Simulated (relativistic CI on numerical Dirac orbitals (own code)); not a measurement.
**Bh LXV: q coefficients and field-shift factors**

Calculated at this level of theory: Dirac-Coulomb-Breit CI, separate exchange-only KLI orbitals for each configuration, derivatives by finite differences, unscaled Slater integrals, QED left out (own radial code, finite nucleus).

Configuration list (outside the closed core [Ar] 3d10): 4s²4p⁶4d⁷, 4s²4p⁶4d⁶4f, 4s²4p⁵4d⁸, 4s²4p⁴4d⁹, 4s4p⁶4d⁸, 4p⁶4d⁹, 4s²4p⁶4d⁶5s, 4s4p⁵4d⁹. Levels of other configurations are missing.

With x = (α/α₀)² − 1 an excitation energy changes as ω = ω₀ + qx; K = 2q/ω₀ is the relative enhancement. Terms are leading LS components, so labels can repeat. The field-shift factor is F = δν/δ⟨r²⟩ for the transition from the lowest level.

Lowest level 4s²4p⁶4d⁷ ⁴F9/2.

```csv
Level,ω₀ (cm⁻¹),q (cm⁻¹),K,F (GHz/fm²)
4s²4p⁶4d⁷ ²P3/2,64588,5777,0.179,-4.87
4s²4p⁶4d⁷ ²D5/2,109068,9882,0.181,2.74
4s²4p⁶4d⁷ ⁴F7/2,962056,1.031e+06,2.14,208
4s²4p⁶4d⁷ ⁴F9/2,998828,1.026e+06,2.05,209
4s²4p⁶4d⁷ ⁴P3/2,1013405,1.034e+06,2.04,209
4s²4p⁶4d⁷ ⁴P5/2,1028497,1.037e+06,2.02,209
4s²4p⁶4d⁷ ²P1/2,1031320,1.034e+06,2.01,202
4s²4p⁶4d⁷ ²H11/2,1048457,1.024e+06,1.95,213
4s²4p⁶4d⁷ ²F7/2,1085847,1.032e+06,1.9,210
4s²4p⁶4d⁷ ²F5/2,1099961,1.029e+06,1.87,211
4s²4p⁶4d⁷ ²D3/2,1200725,1.036e+06,1.73,215
4s²4p⁶4d⁷ ⁴F5/2,1961384,2.061e+06,2.1,415
4s²4p⁶4d⁷ ⁴P3/2,1984566,2.065e+06,2.08,412
```

At this charge energies of transitions that change n are usually good to better than 1 %, and those within a shell (Δn = 0) to a few per cent.
